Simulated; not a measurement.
Results at the PBE0-D4/def2-TZVP geometry: HOMO–LUMO gap (B3LYP/def2-TZVPP) 5.28 eV; LUMO energy (PBE0/def2-TZVPP) -2.56 eV; LUMO energy (B3LYP/def2-TZVPP) -2.78 eV.

Each molecule was computed in one conformer, which needn't be the lowest.

Q: Which molecule gave them?
A. `[CH3][W](=[O])(=[O])[F]`
B. `C[O][W]([OH])([OH])([F])([Cl])[O]C`
C. `[CH3][W](=[O])(=[O])[Cl]`
D. `[NH]=[W](=[NH])([F])[F]`

A: B. The others give `[NH]=[W](=[NH])([F])[F]`: 6.23, -1.54, -1.81; `[CH3][W](=[O])(=[O])[Cl]`: 5.94, -2.85, -3.07; `[CH3][W](=[O])(=[O])[F]`: 6.29, -2.45, -2.72.

B3LYP here is the variant with VWN-RPA as its local correlation; programs differ in this.

Wall-clock times of runs on species here: PBE0-D4/def2-TZVP vibrational analysis (3 runs), 57 s to 3.2 min each. They ran on 4 threads of Arm Neoverse N1 or Intel Xeon Platinum 8488C (where recorded). Some shared hosts; development build.
